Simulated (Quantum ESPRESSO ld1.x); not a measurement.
Task: These are the eigenvalues of the occupied orbitals of an atom or ion with whole-number occupations (eV). All-electron calculation, scalar-relativistic Kohn-Sham, LDA (Slater exchange, VWN5 correlation), spin-polarised, spherical densities, point nucleus. Program: ld1.x of Quantum ESPRESSO 7.5.

1s up: -113659
1s down: -113658
2s up: -21716.1
2s down: -21715.5
2p up: -18218.4
2p down: -18217.6
3s up: -5954.22
3s down: -5953.56
3p up: -4980.50
3p down: -4979.78
3d up: -4125.35
3d down: -4124.66
4s up: -1982.41
4s down: -1981.31
4p up: -1661.79
4p down: -1660.55
4d up: -1336.15
4d down: -1334.73
4f up: -990.111
4f down: -988.606
5s up: -890.180
5s down: -884.027
5p up: -777.218

Which element is it, and in what charge state? The configuration may be excited. Open shells, if any, are filled with parallel spins first.

Result: Z = 91, protactinium, charge +26: Pa26+ in [Kr] 4d10 4f14 5s2 5p3. The list shows which subshells hold electrons but not how many an open one holds; the 1s level, -4176.9 hartree, gives Z - s = 91.4 by -(Z - s)^2/2, which with screening and relativity narrows Z to a few neighbours, and the depths of the outer levels then fix element, charge and occupations together.

Timing: the calculation behind this took 0.78 s of wall time on one thread (processor not recorded).
